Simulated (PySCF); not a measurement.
## Exercise with solution: chemical shift, span and skew from a shielding tensor

B(H)2(Me)(NH3) (CH₈BN), SMILES BC.N (of its parts, which are bonded in the computed structure), neutral, multiplicity 1. Atoms are numbered in the order given.

```xyz
11

B     -0.7120    -0.0796     0.0000
H     -1.3848     0.0503     1.0192
H     -1.3848     0.0503    -1.0192
C      0.2655    -1.3629     0.0000
H     -0.3343    -2.2893     0.0000
H      0.9207    -1.4219     0.8913
H      0.9207    -1.4219    -0.8913
N      0.2581     1.2716     0.0000
H      0.8625     1.2905     0.8257
H     -0.3026     2.1261     0.0000
H      0.8625     1.2905    -0.8257
```

Geometry optimised at B3LYP-D3(BJ)/def2-SVP.

GIAO shieldings from HF/pcSseg-1 (PySCF), non-relativistic, no solvent. The symmetric part of the tensor of C4 has the principal values 179.1, 186.6, 189.8 ppm. The same nucleus in TMS has σ = 192.6 ppm at this level (PySCF, at its B3LYP-D3(BJ)/def2-TZVP geometry).

Question: Work out the isotropic shielding, the ¹³C shift against TMS, the span and the skew.

Answer: 
σ(iso) = (σ11 + σ22 + σ33)/3 = 185.2 ppm. δ = σ(ref) − σ(iso) = 192.6 − (185.2) = 7.4 ppm.
Span Ω = σ33 − σ11 = 10.7 ppm. Skew κ = 3(σ(iso) − σ22)/Ω = -0.40. Tumbling in solution averages the tensor to δ; in a static solid the shielding alone would spread this spin-1/2 line over Ω.
